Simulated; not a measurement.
Input (RI-MP2/def2-QZVPPD):
A basis named .json is the Basis Set Exchange file of that set.

Input:
```yaml
crystal:
  periodic: [false, false, false]
  atoms:
    - {symbol: Sn, position_ang: [0.00019442, -0.00062559, -0.09401605]}
    - {symbol: H, position_ang: [0.38164480, 0.04040989, 2.35103559]}
    - {symbol: H, position_ang: [-0.39136591, -0.00913060, 2.34976667]}
basis:
  gaussian:
    orbitals: def2-QZVPPD.json
    fitting: {mean_field: def2-universal-jkfit, correlation: def2-QZVPPD-RIFIT.json}
total_charge: 3
magnetization: {spin_polarized: true, initial_magnetization: 1}
correlation: {method: mp2, electrons: outside_noble_gas}
```

Output:

```
Functional definition: HF
integrals: 0.07 GiB planned
254 factors; integrals over basis functions are off by at most 2.2e0 eV
422 factors; integrals over basis functions are off by at most 7.7e-1 eV
mean field: 0.27 GiB planned
mean field evaluation 1: about -5788.2229 eV, gradient 1.3e1 eV
mean field evaluation 2: about -5789.3333 eV, gradient 6.4e0 eV
mean field evaluation 4: about -5789.6522 eV, gradient 1.9e0 eV
mean field evaluation 8: about -5789.9356 eV, gradient 1.0e-1 eV
mean field -5789.93586663 eV, -212.7762185391 hartree, gradient 6.6e-7 eV, S^2 0.817752; 0 other end points of the search recorded, 0 dependent functions left out
9 core orbitals not correlated
reference -5789.93586663 eV, -212.7762185391 hartree; 2, 1 occupied and 143, 144 virtual orbitals, 422 factors
second order -0.82198127 eV of doubles, -0.00000000 eV of singles
Total energy: -5790.75784790 eV, -212.8064257937 hartree
```

This state (charge 3, doublet) is run at the relaxed geometry of the species with charge 2 and multiplicity 1.
